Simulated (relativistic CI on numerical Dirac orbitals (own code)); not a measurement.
**One change at a time: Fl LVI**

Base calculation: Dirac-Coulomb-Breit CI, KLI orbitals optimised for each configuration, model QED, unscaled Slater integrals.

Configurations in the expansion (outside the closed core [Ar] 3d10): 4s2 4p6 4d10 4f13, 4s2 4p6 4d9 4f14, 4s2 4p6 4d10 4f12 5s, 4s2 4p6 4d10 4f11 5s2, 4s2 4p5 4d10 4f14, 4s2 4p6 4d10 4f12 5p, 4s2 4p6 4d10 4f11 5s 5p, 4s2 4p6 4d9 4f13 5s, 4s2 4p6 4d9 4f12 5s2, 4s2 4p6 4d10 4f12 5d, 4s2 4p6 4d10 4f11 5s 5d, 4s2 4p6 4d8 4f14 5s, 4s2 4p6 4d10 4f11 5p2, 4s 4p6 4d10 4f14, 4s2 4p6 4d9 4f13 5p, 4s2 4p6 4d9 4f12 5s 5p, 4s2 4p6 4d10 4f12 5f, 4s2 4p6 4d10 4f11 5p 5d, 4s2 4p6 4d8 4f14 5p, 4s2 4p6 4d8 4f13 5s2, 4s2 4p6 4d10 4f12 6s, 4s2 4p6 4d10 4f12 5g, 4s2 4p6 4d9 4f12 5p2, 4s2 4p5 4d10 4f12 5s2, 4s2 4p6 4d10 4f11 5d2, 4s2 4p6 4d9 4f13 5d, 4s2 4p6 4d8 4f14 5d, 4s2 4p6 4d10 4f12 6p, 4s2 4p5 4d9 4f14 5s, 4s2 4p5 4d10 4f13 5s, 4s2 4p6 4d10 4f12 6d, 4s2 4p6 4d9 4f13 6s, 4s2 4p6 4d10 4f12 7s, 4p6 4d10 4f14 5s. Levels of other configurations are missing.

Variants: (1) valence Slater integrals scaled by 0.9; (2) Breit term removed; (3) non-relativistic limit. Shifts of the energy above 4s2 4p6 4d10 4f13 2F°_7/2, in eV, for the lowest level and the first level of each name with at least 55 % of one term (blank where a level changes its place among those of its configuration and J or its character, or is not in the variant):

```tsv
Level	Base	Δ(1)	Δ(2)	Δ(3)
4s2 4p6 4d10 4f13 2F°_7/2	0.000	0.000	0.000	0.000
4s2 4p6 4d10 4f13 2F°_5/2	42.124	-0.018	+1.014	-42.124
4s2 4p6 4d10 4f12 5s 4H_13/2	444.399	+0.625	-2.273	+497.963
4s2 4p6 4d10 4f12 5s 2H_11/2	446.759	+0.400	-2.362	
4s2 4p6 4d10 4f12 5s 4F_9/2	446.905	+0.399	-2.708	
4s2 4p6 4d10 4f12 5s 4H_11/2	486.464	+0.622	-1.345	
4s2 4p6 4d10 4f12 5s 4H_9/2	486.514	+0.655	-1.451	
4s2 4p6 4d10 4f12 5s 4F_7/2	488.822	+0.457	-1.668	+456.726
4s2 4p6 4d10 4f12 5s 4F_5/2	490.428	+0.312	-1.828	
4s2 4p6 4d10 4f12 5s 2I_13/2	499.105	-0.715	-0.917	+458.802
4s2 4p6 4d10 4f12 5s 2I_11/2	499.327	-0.700	-1.029	+458.580
4s2 4p6 4d10 4f12 5s 4P_3/2	502.550	-0.831	-2.286	+455.080
4s2 4p6 4d10 4f12 5s 2P_1/2	504.168	-0.998	-2.324	+455.960
4s2 4p6 4d10 4f12 5s 4H_7/2	529.396	+0.608	-0.429
```

At this charge energies of transitions that change n are usually good to better than 1 %, and those within a shell (Δn = 0) to a few per cent.

Ionisation energy from the two ground configurations alone: base 3341.09 eV; Breit term removed 3342.74 eV.

LS names give the leading component of a level, which can be under half, so a name can repeat, a term be missing and a line seem to break the LS rules.

Cost: 4 timed runs behind this needed 11 to 14 s of wall time each, on one thread (processor not recorded).
